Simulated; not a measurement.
Reactions of `CBNCO`.

Isolated molecules relaxed with PBE0-D4/def2-TZVP; ΔE leaves out vibrations. CCSD(T)/CBS is the MP2 limit (def2-TZVPP, def2-QZVPP) plus CCSD(T) − MP2 in def2-TZVPP, frozen cores. This one scheme is used for every species. DFT in def2-TZVPP. Elements past krypton have def2 core potentials. For Br, I, In outer-core shells are correlated without core-valence functions, which leaves a few kJ/mol of doubt a bond. Scalar relativity is left out up to krypton. Each species was taken in one conformer, which may not be the lowest. Close contacts that the SMILES don't draw, and that count in the energies: S···B 2.15 Å in `CBCS`.

```json
{"reaction": "`CBNCO` + `C#CCCS` → `CBCS` + `C#CCNCO`", "PBE-D4 (eV)": "1.51", "r2SCAN-D4 (eV)": "1.57", "HF/CBS(def2) (eV)": "1.88", "MP2/CBS(def2) (eV)": "1.65", "CCSD(T)/CBS(def2) (eV)": "1.65"}
{"reaction": "`CBNCO` + `O[SiH2]O` → `OCO[SiH2]O` + `CBN`", "PBE-D4 (eV)": "0.08", "r2SCAN-D4 (eV)": "0.06", "HF/CBS(def2) (eV)": "0.04", "MP2/CBS(def2) (eV)": "0.14", "CCSD(T)/CBS(def2) (eV)": "0.11"}
{"reaction": "`CBNCO` + `OBCO` → `CBBO` + `OCNCO`", "PBE-D4 (eV)": "2.11", "r2SCAN-D4 (eV)": "2.17", "HF/CBS(def2) (eV)": "2.16", "MP2/CBS(def2) (eV)": "2.25", "CCSD(T)/CBS(def2) (eV)": "2.18"}
{"reaction": "`CBNCO` + `Cl[SiH2]Br` → `CBCl` + `OCN[SiH2]Br`", "PBE-D4 (eV)": "0.87", "r2SCAN-D4 (eV)": "0.85", "HF/CBS(def2) (eV)": "0.81", "MP2/CBS(def2) (eV)": "0.86", "CCSD(T)/CBS(def2) (eV)": "0.86"}
{"reaction": "`CBNCO` + `C[SiH](N)O` → `CN[SiH](C)O` + `BNCO`", "PBE-D4 (eV)": "0.85", "r2SCAN-D4 (eV)": "0.90", "HF/CBS(def2) (eV)": "0.81", "MP2/CBS(def2) (eV)": "0.90", "CCSD(T)/CBS(def2) (eV)": "0.87"}
{"reaction": "`CBNCO` + `C[SiH](O)I` → `CB[SiH](O)I` + `CNCO`", "PBE-D4 (eV)": "2.37", "r2SCAN-D4 (eV)": "2.49", "HF/CBS(def2) (eV)": "2.55", "MP2/CBS(def2) (eV)": "2.61", "CCSD(T)/CBS(def2) (eV)": "2.52"}
{"reaction": "`CBNCO` + `C[N](C)[In]([OH])[O][SiH3]` → `OBNCO` + `C[N](C)[In]([CH3])[O][SiH3]`", "PBE-D4 (eV)": "-0.78", "r2SCAN-D4 (eV)": "-0.80", "HF/CBS(def2) (eV)": "-0.80", "MP2/CBS(def2) (eV)": "-0.78", "CCSD(T)/CBS(def2) (eV)": "-0.76"}
{"reaction": "`CBNCO` + `BF` → `CBF` + `BNCO`", "PBE-D4 (eV)": "-0.16", "r2SCAN-D4 (eV)": "-0.17", "HF/CBS(def2) (eV)": "-0.14", "MP2/CBS(def2) (eV)": "-0.12", "CCSD(T)/CBS(def2) (eV)": "-0.13"}
{"reaction": "`CBNCO` + CH₃SH → `CSCO` + `CBN`", "PBE-D4 (eV)": "-0.17", "r2SCAN-D4 (eV)": "-0.17", "HF/CBS(def2) (eV)": "-0.02", "MP2/CBS(def2) (eV)": "-0.18", "CCSD(T)/CBS(def2) (eV)": "-0.13"}
```

Largest T1 diagnostic: 0.015, for `C[N](C)[In]([OH])[O][SiH3]`.

Wall times of runs on species here (4 to 19 atoms): PBE-D4/def2-TZVPP single point (26 runs), 0.4 to 25 s each on 2 to 4 threads, plus one NVIDIA H100 GPU for 2 of the runs; r2SCAN-D4/def2-TZVPP single point (26 runs), 0.65 to 9.5 s each on 2 to 4 threads, plus one NVIDIA H100 GPU for 2 of the runs; PBE0-D4/def2-TZVP relaxation (26 runs), 1.9 to 96 s each on 2 to 4 threads, plus one NVIDIA H100 GPU for 4 of the runs; PBE0-D4/def2-TZVP vibrational analysis (16 runs), 2.1 s to 3.7 min each on 2 to 4 threads. They ran on various AMD EPYC, Arm Neoverse and Intel Xeon processors (where recorded). Some hosts and some GPUs were shared with other jobs. The program was a development build.
